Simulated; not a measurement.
Species: SiF2, net charge 0, triplet state. SMILES: F[Si]F
Geometry from a B3LYP-D3(BJ)/def2-TZVP optimisation:
```
Si
F 1 1.6058
F 1 1.6058 2 113.90
```
Charge 0, spin multiplicity 3.

Wanted: vertical ionisation energy (to the doublet state of charge +1; each state is the SCF solution reached for its spin), in eV. Cores are frozen in MP2, double hybrids, RPA and coupled cluster. Open shells: UHF or UKS. Spin-orbit coupling is left out. Non-relativistic. Basis-set limits of correlation are two-point, X^-3; Hartree-Fock from the larger set. The bracket is a focal-point correction in the basis named.

RI-MP2/CBS(aug-cc-pV(T+d)Z,aug-cc-pV(Q+d)Z)+[CCSD(T)-MP2]/aug-cc-pV(T+d)Z gives 7.79 eV.

Q: Another calculation gave 7.67 eV. Which level was it?
A. wB97M-V/def2-TZVPD
B. PBE0/def2-TZVPD
C. PBE/def2-TZVPD

A: C, PBE/def2-TZVPD. The others give 7.46 (wB97M-V), 7.86 (PBE0) eV.
